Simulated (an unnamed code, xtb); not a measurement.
Isomers of CH2AlGeO in order of energy

3 gas-phase structures of CH2AlGeO, found in a search over its isomers (lower ones may exist). Each was relaxed with GFN2-xTB; where two conformers were screened, the lower at r2SCAN-D4/def2-SVP//GFN2-xTB is listed:

A. a doublet given by its coordinates
B. `[OH][Al]1[CH]=[Ge]1`, a doublet
C. a doublet given by its coordinates

C (Å):

```xyz
6

C     1.1796   -0.6177    3.1023
Al    0.0453   -0.5456    1.3542
Ge    1.7315    1.2793    2.4912
O     0.6507    1.0324    1.0631
H     0.6617   -0.6619    4.0683
H     2.0041   -1.3384    3.1669
```

Close contacts (Å): C1–Al2 2.09, C1–Ge3 2.07, Al2–Ge3 2.73, Al2–O4 1.72, Ge3–O4 1.81, C1–H5 1.10, C1–H6 1.10.

A (Å):

```xyz
6

C     0.5457    0.7337    2.9915
Al    1.8626   -0.7498    2.8712
Ge   -0.1024    0.0299    1.1868
O     1.2076   -1.2344    1.3756
H     0.2142    1.5544    3.6219
H     3.0317   -1.4113    3.5761
```

Close contacts (Å): C1–Al2 1.99, C1–Ge3 2.04, Al2–Ge3 2.70, Al2–O4 1.70, Ge3–O4 1.83, C1–H5 1.09, Al2–H6 1.52.

Make a reasoned guess at their ranking by r2SCAN-D4/def2-SVP//GFN2-xTB single-point energy.

Calculated order at r2SCAN-D4/def2-SVP//GFN2-xTB: C (0.0), A (17.9), B (19.4) kcal/mol.

Energies above the lowest of each column, in kcal/mol; the last columns are at r2SCAN-D4/def2-SVP geometries:

```
structure  GFN2-xTB  HF/STO-3G  r2SCAN-D4/def2-SVP//GFN2-xTB  r2SCAN-D4/def2-SVP  CCSD(T)/def2-SVP
        C       0.0        0.0                           0.0                 0.0               0.0
        A      10.1        5.1                          17.9                17.7              17.8
        B      21.3       69.3                          19.4                18.6              18.3
```

Every level run on C puts it lowest or level with the lowest. Flexible structures stand in one conformer each, not always the lowest. Open shells are spin-unrestricted, some with notable spin contamination.

Programs: unnamed code, xtb 6.7.1.

Wall time of the runs with 6 atoms in the input: unnamed code (18 runs), 0.46 to 55 s each. They ran on 2 threads of Intel Xeon 6975P-C (Granite Rapids). The hosts were shared with other jobs. The unnamed code was a development build.
